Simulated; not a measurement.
Consider the ligand exchange at the Si–C bond: `[CH3][GaH]/[N]=C\[SiH3]` + `[OH][Al]([Cl])[Br]` → `[SiH3][O][Al]([Cl])[Br]` + `C=[N][GaH][CH3]`.

Program: an electronic-structure code. Geometries: PBE0-D4/def2-TZVP. ΔE: electronic, gas phase. CCSD(T)/CBS adds triple-zeta CCSD(T) − MP2 to the extrapolated MP2 energy (def2 sets, frozen cores). DFT in def2-TZVPP. B3LYP here is the variant with VWN-RPA as its local correlation; programs differ in this. For Br, Ga outer-core shells are correlated without core-valence functions, which leaves a few kJ/mol of doubt a bond. Scalar relativity is left out up to krypton. One conformer a species, not always the lowest.

CCSD(T)/CBS gives -116.4 kJ/mol.

Task: Another level gave -120.2 kJ/mol. Which?
A. SCS-MP2/def2-TZVPP
B. PBE0-D4/def2-TZVPP
C. MP2/def2-TZVPP
D. B3LYP-D4/def2-TZVPP

Result: C. MP2/def2-TZVPP -120.2, PBE0-D4 -106.7, B3LYP-D4 -115.4, SCS-MP2/def2-TZVPP -125.2 kJ/mol.

Largest T1 diagnostic among the species: 0.015.

The D4 term adds +3.8 kJ/mol with B3LYP and +1.9 kJ/mol with PBE0; it sums over pairs of atoms, weighted by their polarisabilities, and B3LYP, whose exchange is more repulsive, gets the larger term. From PBE to PBE0 (25 % exact exchange), in def2-TZVPP and without D4, ΔE moves by −10.7 kJ/mol. In def2-TZVPP, CCSD(T) changes the Hartree–Fock value by +29.7 kJ/mol (the triples alone add +5.5 kJ/mol) and MP2 changes it by +27.1 kJ/mol.

CCSD(T)/CBS has its own doubt, a few kJ/mol and more with outer-core shells, so smaller differences from it don't rank the levels.

Wall times of runs on species here (5 to 13 atoms): PBE0-D4/def2-TZVPP single point (4 runs), 1.4 to 6 s each on 2 to 4 threads, plus one NVIDIA H100 GPU for one of the runs; PBE0-D4/def2-TZVP vibrational analysis (2 runs), 59 s to 2.7 min each on 2 to 4 threads. They ran on various AMD EPYC and Arm Neoverse processors (where recorded). Some hosts and some GPUs were shared, and the program was a development build.
